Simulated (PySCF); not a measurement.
Isomers of C4H14OSi3, mass 162.035 u with the commonest isotopes. Theory: PBE0/pcSseg-1 in PySCF (dipole) on a GFN2-xTB geometry, gas phase. One conformer each, none proved a minimum here; rigid rotors.

Question: Order these by dipole moment, largest first.
A. `[CH2:1]=[CH:2][SiH2:3][O:4][SiH2:5][SiH:6]([CH3:7])[CH3:8]` with C1–C2–Si3–O4 -150°, C2–Si3–O4–Si5 43°, Si3–O4–Si5–Si6 -44°, O4–Si5–Si6–C7 67°
B. `[CH3:1][O:2][Si@@H:3]1[CH2:4][C@@H:5]([CH2:6][SiH3:7])[SiH2:8]1` with C1–O2–Si3–C4 54°, C4–C5–C6–Si7 -174°, O2–Si3–C4–C5 -104°, Si3–C4–C5–C6 -141°, C4–C5–Si8–Si3 12°, O2–Si3–Si8–C5 104°
C. `[SiH3:1][SiH2:2][O:3][SiH2:4][CH2:5][CH:6]1[CH2:7][CH2:8]1` with Si1–Si2–O3–Si4 172°, Si2–O3–Si4–C5 175°, O3–Si4–C5–C6 -179°, Si4–C5–C6–C7 -152°
D. `[O:1]=[CH:2][SiH2:3][CH2:4][C@@H:5]([SiH3:6])[CH2:7][SiH3:8]` with O1–C2–Si3–C4 124°, C2–Si3–C4–C5 -52°, Si3–C4–C5–Si6 -61°, C4–C5–C7–Si8 61°
E. `[CH2:1]=[CH:2][SiH2:3][C@@H:4]([SiH3:5])[SiH2:6][O:7][CH3:8]` with C1–C2–Si3–C4 -109°, C2–Si3–C4–Si5 66°, Si3–C4–Si6–O7 -57°, C4–Si6–O7–C8 180°
F. `[CH3:1][SiH2:2][C:3](=[O:4])[C@@H:5]([SiH3:6])[CH2:7][SiH3:8]` with C1–Si2–C3–O4 -36°, Si2–C3–C5–Si6 81°, C3–C5–C7–Si8 -32°

Answer: F (3.68 D), D (2.74 D), A (1.42 D), B (0.94 D), E (0.82 D), C (0.39 D).

Question: Order these by rotational constant B, smallest first.
A. `[CH2:1]=[CH:2][SiH2:3][O:4][SiH2:5][SiH:6]([CH3:7])[CH3:8]` with C1–C2–Si3–O4 -150°, C2–Si3–O4–Si5 43°, Si3–O4–Si5–Si6 -44°, O4–Si5–Si6–C7 67°
B. `[CH3:1][SiH2:2][C:3](=[O:4])[C@@H:5]([SiH3:6])[CH2:7][SiH3:8]` with C1–Si2–C3–O4 -36°, Si2–C3–C5–Si6 81°, C3–C5–C7–Si8 -32°
C. `[CH2:1]=[CH:2][SiH2:3][C@@H:4]([SiH3:5])[SiH2:6][O:7][CH3:8]` with C1–C2–Si3–C4 -109°, C2–Si3–C4–Si5 66°, Si3–C4–Si6–O7 -57°, C4–Si6–O7–C8 180°
D. `[SiH3:1][SiH2:2][O:3][SiH2:4][CH2:5][CH:6]1[CH2:7][CH2:8]1` with Si1–Si2–O3–Si4 172°, Si2–O3–Si4–C5 175°, O3–Si4–C5–C6 -179°, Si4–C5–C6–C7 -152°
E. `[CH3:1][O:2][Si@@H:3]1[CH2:4][C@@H:5]([CH2:6][SiH3:7])[SiH2:8]1` with C1–O2–Si3–C4 54°, C4–C5–C6–Si7 -174°, O2–Si3–C4–C5 -104°, Si3–C4–C5–C6 -141°, C4–C5–Si8–Si3 12°, O2–Si3–Si8–C5 104°
F. `[O:1]=[CH:2][SiH2:3][CH2:4][C@@H:5]([SiH3:6])[CH2:7][SiH3:8]` with O1–C2–Si3–C4 124°, C2–Si3–C4–C5 -52°, Si3–C4–C5–Si6 -61°, C4–C5–C7–Si8 61°

Answer: D (420.2 MHz), E (536.6 MHz), C (635.4 MHz), A (662.6 MHz), B (809.7 MHz), F (935.0 MHz).

Question: Order these by rotational constant A, largest first.
A. `[O:1]=[CH:2][SiH2:3][CH2:4][C@@H:5]([SiH3:6])[CH2:7][SiH3:8]` with O1–C2–Si3–C4 124°, C2–Si3–C4–C5 -52°, Si3–C4–C5–Si6 -61°, C4–C5–C7–Si8 61°
B. `[CH2:1]=[CH:2][SiH2:3][C@@H:4]([SiH3:5])[SiH2:6][O:7][CH3:8]` with C1–C2–Si3–C4 -109°, C2–Si3–C4–Si5 66°, Si3–C4–Si6–O7 -57°, C4–Si6–O7–C8 180°
C. `[SiH3:1][SiH2:2][O:3][SiH2:4][CH2:5][CH:6]1[CH2:7][CH2:8]1` with Si1–Si2–O3–Si4 172°, Si2–O3–Si4–C5 175°, O3–Si4–C5–C6 -179°, Si4–C5–C6–C7 -152°
D. `[CH2:1]=[CH:2][SiH2:3][O:4][SiH2:5][SiH:6]([CH3:7])[CH3:8]` with C1–C2–Si3–O4 -150°, C2–Si3–O4–Si5 43°, Si3–O4–Si5–Si6 -44°, O4–Si5–Si6–C7 67°
E. `[CH3:1][SiH2:2][C:3](=[O:4])[C@@H:5]([SiH3:6])[CH2:7][SiH3:8]` with C1–Si2–C3–O4 -36°, Si2–C3–C5–Si6 81°, C3–C5–C7–Si8 -32°

Answer: C (2498 MHz), B (1802 MHz), D (1667 MHz), E (1495 MHz), A (1020 MHz).

```json
{"SMILES": "C[SiH2]C(=O)[C@@H]([SiH3])C[SiH3]", "point group": "C1", "Ia (u·Å²)": "337.99", "Ib (u·Å²)": "624.13", "Ic (u·Å²)": "859.85", "κ": "-0.51", "μa (D)": "2.38", "μb (D)": "2.40", "μc (D)": "1.45"}
{"SMILES": "O=C[SiH2]C[C@@H]([SiH3])C[SiH3]", "point group": "C1", "Ia (u·Å²)": "495.70", "Ib (u·Å²)": "540.49", "Ic (u·Å²)": "774.47", "κ": "0.54", "μa (D)": "1.59", "μb (D)": "0.65", "μc (D)": "2.13"}
{"SMILES": "C=C[SiH2]O[SiH2][SiH](C)C", "point group": "C1", "Ia (u·Å²)": "303.21", "Ib (u·Å²)": "762.77", "Ic (u·Å²)": "996.68", "κ": "-0.73", "μa (D)": "0.44", "μb (D)": "1.31", "μc (D)": "0.34"}
{"SMILES": "C=C[SiH2][C@@H]([SiH3])[SiH2]OC", "point group": "C1", "Ia (u·Å²)": "280.46", "Ib (u·Å²)": "795.36", "Ic (u·Å²)": "915.61", "κ": "-0.87", "μa (D)": "0.72", "μb (D)": "0.20", "μc (D)": "0.33"}
{"SMILES": "[SiH3][SiH2]O[SiH2]CC1CC1", "point group": "C1", "Ia (u·Å²)": "202.33", "Ib (u·Å²)": "1202.81", "Ic (u·Å²)": "1347.07", "κ": "-0.96", "μa (D)": "0.37", "μb (D)": "0.02", "μc (D)": "0.12"}
{"SMILES": "CO[Si@@H]1C[C@@H](C[SiH3])[SiH2]1", "point group": "C1", "Ia (u·Å²)": "200.34", "Ib (u·Å²)": "941.86", "Ic (u·Å²)": "956.22", "κ": "-0.99", "μa (D)": "0.10", "μb (D)": "0.29", "μc (D)": "0.89"}
```

Timing: 6 timed runs behind this (PBE0/pcSseg-1 NMR shielding; inputs of 22 atoms) needed 77 s to 1.9 min of wall time each (median 90 s), on one thread of various Arm Neoverse and Intel Xeon processors. The hosts were shared with other jobs, which can slow a run.
